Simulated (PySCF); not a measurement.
H3Ge, charge +1, singlet, at a GFN2-xTB geometry (a state made from the parent by changing its charge); PBE/aug-cc-pVDZ in PySCF.

This input is right and runs as meant.

Here is a job for PySCF.
```python
from pyscf import gto, scf, dft

mol = gto.Mole()
mol.atom = '''
    Ge    0.000000   -0.000000    0.000000
    H    -0.889712   -1.248412    0.024279
    H    -0.636131    1.394986    0.007805
    H     1.525843   -0.146574   -0.032085
'''
mol.basis = 'aug-cc-pvdz'
mol.charge = 1
mol.spin = 0
mol.verbose = 5
mol.build()

mf = dft.RKS(mol)
mf.xc = 'pbe'
mf.kernel()
mf.analyze()
```

It converges to -2078.09389 Eh.

Edit:
```diff
 mf.xc = 'pbe'
+mf.disp = 'd3-bj'
 mf.kernel()
```

**Question.** Predict the outcome of the edited job.

**Answer.** The dispersion key is misspelt. The program stops before any SCF cycle: `ValueError: Unknown dispersion version d3-bj.`.

Edit:
```diff
 mf.xc = 'pbe'
+mf.max_cycles = 200
+mf.conv_tol = 1e-2
 mf.kernel()
```

**Question.** What does the program do after this edit?

**Answer.** mf.max_cycles is no attribute (max_cycle is), and conv_tol is loose. The program accepts it and gives the same energy as the correct input, -2078.09389 Eh, so here the slip does no harm.

Edit:
```diff
 mol.spin = 0
+mol.max_memory = 4
 mol.build()
```

**Question.** Predict the outcome of the edited job.

**Answer.** max_memory was typed in GB, but PySCF reads MB. The program accepts it and gives the same energy as the correct input, -2078.09389 Eh, so here the slip does no harm.

Edit:
```diff
 mf = dft.RKS(mol)
-mf.xc = 'pbe'
+mf.xc = 'pe'
 mf.kernel()
```

**Question.** Predict the outcome of the edited job.

**Answer.** The functional is misspelt as pe. The program stops before any SCF cycle: `KeyError: "LibXCFunctional: name 'PE' not found."`.
